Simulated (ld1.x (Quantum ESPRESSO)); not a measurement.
## americium (Am): PAW pseudisation with PBE, fully relativistic reference atom.

* Element: americium
* Generator: ld1.x (Quantum ESPRESSO) 7.5
* Type: PAW
* Functional: PBE
* Relativity: fully relativistic
* Frozen core: [Xe] 4f14 5d10 6s2
* Valence charge: 15
* Reference configuration: 5f7 6p6 6d0 7s1 7p0 (charge +1)
* Partial waves: 7s (bound): rcut 2.60, rcutus 3.40 bohr; 7s channel at -0.25 Ry: rcut 2.60, rcutus 3.40 bohr; 6p (bound): rcut 2.60, rcutus 2.90 bohr; 7p (bound, empty): rcut 2.60, rcutus 2.90 bohr; 6d (bound, empty): rcut 3.10, rcutus 4.30 bohr; 6d channel at 0.55 Ry: rcut 3.10, rcutus 4.30 bohr; 5f (bound): rcut 1.05, rcutus 1.30 bohr; 5f channel at 0.65 Ry: rcut 1.05, rcutus 1.30 bohr
* Local potential: all-electron potential smoothed inside 2.80 bohr (lloc = -1)
* Core correction: Bessel-smoothed model core inside 0.75 bohr
* Augmentation charge: GAUSS, radius 0.90 bohr

Open shells are filled in proportion to 2j + 1 (rel_dist='average').

Question: Does this generation succeed?

Answer: No. ld1.x (Quantum ESPRESSO) 7.5 stopped with "run_pseudo: Errors in PS-KS equation": the pseudo-atom solver did not find the valence states with the expected number of nodes, which is the usual sign of a ghost state. Before that it printed "Warning: n=1, l=0 expected 0 nodes, found 1".

Run time: the run behind this lasted 1.2 s of wall time on one thread (processor not recorded).
